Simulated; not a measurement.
Coupled-cluster diagnostics for the cluster Sn2H2⁻ (the lowest doublet isomer of a short search).

Geometry of the doublet (PBE-D4/def2-TZVPD):

```xyz
4

Sn    1.251   -0.012   -0.667
Sn   -1.093   -0.189    0.883
H    -0.900    1.411    1.715
H     0.742   -1.210   -1.931
```

In the def2 sets Sn takes a core potential; there is no spin–orbit coupling. Correlated methods freeze 8 core orbitals; core or outer-core shells of Sn are correlated, in sets that lack core-valence functions. At PBE0-D4/def2-TZVPD a triplet of charge 0 lies 0.36 eV below the restricted singlet at the same geometry. The structure comes from a short search, and lower isomers may exist.

Geometry of the charge -1 quartet (PBE-D4/def2-TZVPD):

```xyz
4

Sn   -0.319   -1.292    0.884
Sn   -0.392    0.629   -1.415
H    -0.749    2.220   -0.611
H     1.460   -1.557    1.142
```

(1) Estimate the CCSD(T) correlation energy, the shares of MP2 and (T), T1 and the reference's ⟨S²⟩ for: charge -1, doublet, own geometry in def2-TZVPPD; charge -1, quartet, own geometry in def2-TZVPPD; charge 0, singlet, vertical in def2-TZVPPD; and the rough time on 4 threads of Arm Neoverse V2 on a shared host.

Results:

(1) 
| state | basis | correlation (eV) | MP2 share (%) | (T) share (%) | T1 | ⟨S²⟩ (pure) | wall time | remarks |
| --- | --- | --- | --- | --- | --- | --- | --- | --- |
| charge -1, doublet, own geometry | def2-TZVPPD | -17.809 | 95.0 | 3.6 | 0.071 | 1.55 (0.75) | 1.9 min | large T1, spin-contaminated |
| charge -1, quartet, own geometry | def2-TZVPPD | -17.290 | 96.7 | 2.9 | 0.018 | 3.81 (3.75) | 32 s | – |
| charge 0, singlet, vertical | def2-TZVPPD | -17.428 | 96.6 | 3.0 | 0.032 | 0.00 (0.00) | 25 s | large T1, restricted SCF unstable |
Customary marks for T1 are 0.02 (closed shells), 0.045 (open shells) and about 0.05 (3d metals). T1 exceeds 0.02 in 2 of 3 rows and 0.045 in 1; the higher it lies, the less the single-reference result can be trusted.
